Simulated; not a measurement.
Results of a calculation; reference values are marked as such.
Species: S2+. Configuration: [Ne] 3s2 3p(up 1, down 1) (spins set by hand, not the high-spin state).

Level of theory: scalar-relativistic Kohn-Sham, LDA (Slater exchange, Perdew-Wang correlation), spin-polarised, spherical densities, point nucleus (a radial shooting solver on a logarithmic mesh with Libxc functionals).

Energy parts (eV):
total: -10791.334
kinetic: 10824.972
electron-nucleus: -25425.127
Hartree: 4448.546
exchange-correlation: -639.725

Orbitals (lengths in bohr, moments of r in powers of bohr; r(90%) holds 90 % of the orbital's charge):
1s: occ. 2; eigenvalue (eV) -2423.652; <1/r> 15.62; <r> 0.09715; r(90%) 0.174
2s: occ. 2; eigenvalue (eV) -236.4851; <1/r> 3.057; <r> 0.4804; r(90%) 0.753
2p: occ. 6; eigenvalue (eV) -182.2886; <1/r> 2.960; <r> 0.4425; r(90%) 0.738
3s: occ. 2; eigenvalue (eV) -39.3972; <1/r> 0.8771; <r> 1.577; r(90%) 2.36
3p: occ. 2; eigenvalue (eV) -28.0730; <1/r> 0.7686; <r> 1.763; r(90%) 2.69

The highest occupied level is 3p at -28.073 eV. Summed over all electrons, <r^2> = 15.00 bohr^2, which gives a Langevin (diamagnetic) susceptibility term of -11.9 x 10^-6 cm^3/mol. The density falls to 0.001 e/bohr^3 at r = 3.39 bohr.

Cost: the calculation behind this took 0.1 s of wall time on one thread of Arm Neoverse V2. The host was shared, so the time is rough.
